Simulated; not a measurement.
The numbers below are computed, except where a source is named.
The berkelium ion Bk+, 96 electrons, occupied as [Rn] 5f9 7s1. Level of theory: scalar-relativistic Kohn-Sham, PBE, spin-polarised, spherical densities, finite nucleus; open shells are filled with parallel spins first (spin-orbit coupling, left out, can overturn this in heavy ions); Fermi nuclear charge, rms radius 5.82 fm (estimated from 0.836 A^(1/3) + 0.57 fm); hard spherical wall at 6 bohr (a radial shooting solver on a logarithmic mesh with Libxc functionals). Some entries of the table are withheld. Estimate them.

orbital  occ.  eigenvalue (eV)  <r^2> (bohr^2)  r(max) (bohr)
1s up       1        -132063.7       0.0002247       0.007360
1s down     1        -132063.7       0.0002247       0.007360
2s up       1        -25212.44        0.003332        0.04444
2s down     1        -25212.42        0.003332        0.04444
2p up       3        -20546.04        0.003069        0.03857
2p down     3        -20546.02        0.003069        0.03857
3s up       1        -6477.124         0.02136         0.1262
3s down     1        -6476.527         0.02136         0.1262
3p up       3        -5197.384         0.02340         0.1303
3p down     3        -5196.754         0.02340         0.1303
3d up       5        -4173.632         0.01958         0.1068
3d down     5        -4173.136         0.01958         0.1068
4s up       1        -1704.002         0.09742         0.2803
4s down     1        -1703.618         0.09743         0.2803
4p up       3        -1286.680          0.1153         0.3021
4p down     3        -1286.362          0.1153         0.3021
4d up       5        -897.1178          0.1250         0.3047
4d down     5        -896.7627          0.1250         0.3047
4f up       7        -495.7897          0.1203         0.2619
4f down     7        -495.2194          0.1202         0.2620
5s up       1        -391.0544          0.4048         0.5746
5s down     1        -389.2101          0.4034         0.5740
5p up       3        -259.0106          0.5194         0.6413
5p down     3        -256.6176          0.5172         0.6403
5d up       5        -128.2767          0.7089         0.7182
5d down     5        -125.4118          0.7063         0.7164
6s up       1         -61.2028           1.969          1.211
6s down     1         -58.4800           1.996          1.215
6p up       3         -30.4627           3.175          1.467
6p down     3         -28.3702           3.246          1.479
5f up       7         -10.5305           1.862         0.8978
7s up       1              (1)           11.07          3.042
5f down     2          -7.6908           1.990         0.8966
7s down     0              (2)           11.23          3.085
6d up       0          -6.1581             (3)            (4)
6d down     0          -4.7814             (5)            (6)
7p up       0          -2.2005           13.89          3.689
7p down     0          -0.9993           13.98          3.718
6f up       0           6.5800           14.97          3.924
6f down     0           7.7583           14.97          3.943

Answer. 
(1) 7s up eigenvalue (eV): -8.4962
(2) 7s down eigenvalue (eV): -7.2257
(3) 6d up <r^2> (bohr^2): 8.021
(4) 6d up r(max) (bohr): 2.238
(5) 6d down <r^2> (bohr^2): 8.243
(6) 6d down r(max) (bohr): 2.274

Cost: the run behind this took 0.45 s (wall time) on one thread (processor not recorded).
